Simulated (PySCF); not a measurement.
Where the electron goes

B(PH3)Me3, C3H12BP.
Z-matrix (Å and degrees, PBE0-D3(BJ)/def2-SVP geometry), rows numbered from 1:
```
B 
P   1  2.0251
H   2  1.4188  1  117.67
H   2  1.4190  1  118.32  3  -119.43
H   2  1.4190  1  118.97  3   119.98
C   1  1.6214  2  104.36  3   179.08
H   6  1.1049  1  107.30  2  -179.92
H   6  1.1039  1  114.21  2    62.73
H   6  1.1038  1  114.46  2   -62.31
C   1  1.6226  2  103.51  3    59.02
H  10  1.1049  1  107.24  2  -179.87
H  10  1.1039  1  114.35  2    62.68
H  10  1.1039  1  114.40  2   -62.45
C   1  1.6223  2  103.90  3   -60.86
H  14  1.1036  1  114.46  2    61.92
H  14  1.1037  1  114.16  2   -63.03
H  14  1.1049  1  107.33  2   179.47
```

Method used: TDDFT wB97X-D/def2-SVPD, vertical, gas phase, core orbitals frozen in the response in PySCF.

Kohn–Sham orbitals with the atoms that hold most of them (Löwdin shares over 4%, at most four atoms):

| orbital | ε (eV) | atoms |
| --- | --- | --- |
| HOMO-3 | -11.62 | C6 18%, C14 18%, C10 18%, H8 7% |
| HOMO-2 | -9.74 | P2 28%, B1 15%, C6 14%, C14 10% |
| HOMO-1 | -9.70 | C10 32%, B1 24%, C14 13%, C6 7% |
| HOMO | -9.69 | C6 24%, B1 24%, C14 22%, C10 6% |
| LUMO | 1.69 | B1 21%, P2 20%, H3 11%, H4 11% |
| LUMO+1 | 2.19 | P2 45%, H3 16%, H4 13%, H5 9% |
| LUMO+2 | 2.21 | P2 44%, H5 18%, H4 12%, H3 8% |

Within 0.005 eV of a neighbour in this list lie HOMO-1/HOMO.

Problem. How does S1 compare with the orbital gap of 11.39 eV?

Solution. S1 is at 7.39 eV (f = 0.058), 4.00 eV below the gap, made of HOMO-2→LUMO (78%). Its leading pair isn't HOMO and LUMO; the energies of that pair differ by 11.43 eV. 

Next come S2 at 7.42 eV (f 0.037), HOMO-2→LUMO+1 (76%); S3 at 7.44 eV (f 0.048), HOMO-2→LUMO+2 (85%); S4 at 7.50 eV (f 0.066), HOMO-1/HOMO→LUMO (≥68%); S5 at 7.51 eV (f 0.052), HOMO-1/HOMO→LUMO (≥76%), HOMO-1/HOMO→LUMO+3 (≥8%).

Orbitals of the list HOMO-3 to LUMO+2 that lie within 0.01 eV of each other are written together with a slash and their weights summed (≥ marks a lower bound); for degenerate orbitals outside that list single weights are arbitrary.

Löwdin shares depend on the basis, the more so with diffuse functions.

Cost: the TDDFT wB97X-D/def2-SVPD run behind this (17 atoms in its input) needed 42 s (wall time) on one thread of Arm Neoverse V1, with a peak memory of 0.93 GiB. The host was shared with other jobs, which can slow a run.
